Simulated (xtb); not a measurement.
H₃Cl₃GaN, triplet, at the geometry of the source list (GFN-xTB shapes and energies of metal compounds can be far from the true ones) (a higher spin typed on purpose: for a closed-shell molecule this is an excited state). Base run: GFN2-xTB (xtb).

The xtb input:
```
$ xtb mol.xyz --gfn 2 --uhf 2 --json

# file mol.xyz
8

Ga    -0.05630000     0.79050000     0.85770000
Cl     1.99400000     1.23270000     0.96550000
Cl    -0.88350000    -0.45510000     2.33240000
Cl    -1.31960000     2.16210000    -0.10850000
N      0.05360000    -0.75350000    -0.81750000
H     -0.63240000    -0.54040000    -1.53910000
H     -0.13650000    -1.68460000    -0.45200000
H      0.98070000    -0.75170000    -1.23850000
```

Each row names what was changed in the base input (with any setting that the change needs).

```
change        ΔE vs base (mEh)  dipole (D)  SCF cycles
------------  ----------------  ----------  ----------
base                     0.000        5.49          16
acc = 30                 0.000        5.49          13
file = coord             0.000        5.49          16
etemp = 3000           -19.618        5.55          15
etemp = 5000           -38.232        5.58          14
```
